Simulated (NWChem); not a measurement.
```tsv
	SMILES	formula	geometry optimised at
A	B[AsH2]	BAsH4	PBE0/def2-SVP
B	[SnH3][Cl]	SnH3Cl	PBE-D3(BJ)/def2-SVP
C	[GaH2][Cl]	GaH2Cl	B3LYP/6-31G* (spherical d)
D	[NH2][Mg][NH2]	MgN2H4	PBE0/def2-SVP
```

Q: Rank by dipole moment, lowest first, as NWChem gives it at B3LYP/def2-TZVP; def2 core potentials past Kr. Flexible species stand in one conformer each, which need not be the lowest.

A: D (0.00 D), A (0.42 D), C (2.07 D), B (2.58 D)
